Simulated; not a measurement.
Reactions of C2H7FSi2, SMILES `C=C[SiH2][SiH2]F`.

Computed with an electronic-structure code on PBE0-D4/def2-TZVP structures; ΔE is electronic, products minus reactants. CBS: MP2 limit from def2 TZ/QZ plus the TZ coupled-cluster correction, frozen cores. This one scheme is used for every species. def2 core potentials past Kr. For Te outer-core shells are correlated without core-valence functions, which leaves a few kJ/mol of doubt a bond. Each species was taken in one conformer, which may not be the lowest.

(1) Order these by ΔE at CCSD(T)/CBS, lowest first. (Best estimate.)
A. `C=C[SiH2][SiH2]F` + `[SiH3][TeH]` → `C=C[Te][SiH3]` + `F[SiH2][SiH3]`
B. `C=C[SiH2][SiH2]F` + `N[SiH2][SiH3]` → `F[SiH2]N[SiH2][SiH3]` + `C=C[SiH3]`
C. `C=C[SiH2][SiH2]F` + H₂O → `O[SiH2][SiH2]F` + ethylene
D. `C=C[SiH2][SiH2]F` → `FC1([SiH3])C[SiH2]1`
E. `C=C[SiH2][SiH2]F` + H₂ → `F[SiH2][SiH3]` + ethylene
F. `C=C[SiH2][SiH2]F` → `FC1C[SiH2][SiH2]1`
G. `C=C[SiH2][SiH2]F` + `CB(C)O[SiH3]` → `C=C[SiH2]O[SiH3]` + `CB(C)[SiH2]F`
H. `C=C[SiH2][SiH2]F` + `C[SiH2]C1CC1` → `C[SiH2][SiH2][SiH2]F` + `C=CC1CC1`

Largest T1 diagnostic: 0.013, for `FC1([SiH3])C[SiH2]1`.

## Answers

(1) B (-0.95 eV), C (-0.77 eV), E (-0.21 eV), H (+0.11 eV), A (+0.30 eV), G (+0.42 eV), F (+1.90 eV), D (+2.70 eV).

Wall-clock times of runs on species here: PBE0-D4/def2-TZVP vibrational analysis (14 runs), 0.15 s to 5.7 min each. They ran on 2 to 4 threads of various AMD EPYC, Arm Neoverse and Intel Xeon processors (where recorded). Some shared hosts; development build.
